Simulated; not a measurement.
A barrier at the coupled-cluster level

Start structure (CH₆BClO, singlet), relaxed at PBE0-D4/def2-TZVP:

```
10
angstrom
B -0.7881 -0.2486 -1.0466
Cl 0.2312 0.9220 -2.0533
H -0.3925 -1.3792 -1.1083
H -1.9625 -0.0524 -1.1863
H -0.7197 1.1175 0.5587
O -0.5179 0.1749 0.4882
C 0.8083 -0.0766 0.9973
H 1.5449 0.4288 0.3734
H 0.9461 -1.1530 0.9471
H 0.8502 0.2668 2.0297
```

The step: BH₂Cl ([BH2][Cl]) + CH₄O ([CH3][OH]) → CH₅BO ([BH2][O][CH3]) + HCl; bonds formed: Cl2–H5; dative contacts that become bonds: B1–O6; bonds broken: B1–Cl2, H5–O6. Program: an electronic-structure code. Basis: def2-TZVPP and def2-QZVPP. Cores are frozen in the correlated methods. Extrapolation: Hartree–Fock as exp(−7.88 √X), correlation as X^−2.97. Energies below are by CCSD(T) at an estimated basis limit (MP2 extrapolated from triple and quadruple zeta, plus CCSD(T) − MP2 in triple zeta).

(1) What are the electronic barrier and the energy of the step, from the start structure to the end structure? (An estimate is asked for; the value comes from the calculation.)

The T1 diagnostic stays at or below 0.012.

Answers

(1) The calculation gives: Barrier 0.929 eV; step energy 0.009 eV (uphill); reverse barrier, their difference, 0.920 eV. Barrier and step energy count from the start structure, the reverse barrier from the end structure.

The saddle point: One imaginary mode of 973i cm⁻¹.
| pair | start (Å) | saddle (Å) | end (Å) |
| --- | --- | --- | --- |
| B1–O6 | 1.61 | 1.46 | 1.35 |
| Cl2–H5 | 2.79 | 1.49 | 1.30 |
| B1–Cl2 | 1.85 | 2.29 | 4.09 |
| H5–O6 | 0.97 | 1.29 | 1.84 |

Zero-point energy (harmonic, PBE0-D4): ZPE is 2.138 eV at the start and 1.950 eV at the saddle, so the barrier goes from 0.929 to 0.741 eV.

First-order rate constant out of the start structure at 498 K by transition-state theory, with harmonic vibrational free energies alone and no tunnelling: ΔA‡ = 0.755 eV, so k = (kB T/h) exp(−ΔA‡/kB T) ≈ 10^5 s⁻¹ (an order of magnitude at best: rotation, the number of equivalent paths and anharmonicity are left out).

The step is the kind of ligand exchange by which a precursor binds to a hydroxyl group, or is hydrolysed, in atomic layer deposition of oxides.

Labels in which every atom is bracketed show which atoms are joined, not bond orders.

For scale, one of the runs: CCSD(T)/def2-TZVPP, 219 basis functions (an equivalent command: `dft run in.yaml --threads 4`). The run took 65 s on 4 CPU threads (shared host), with 3.4 GiB of host memory at its peak.
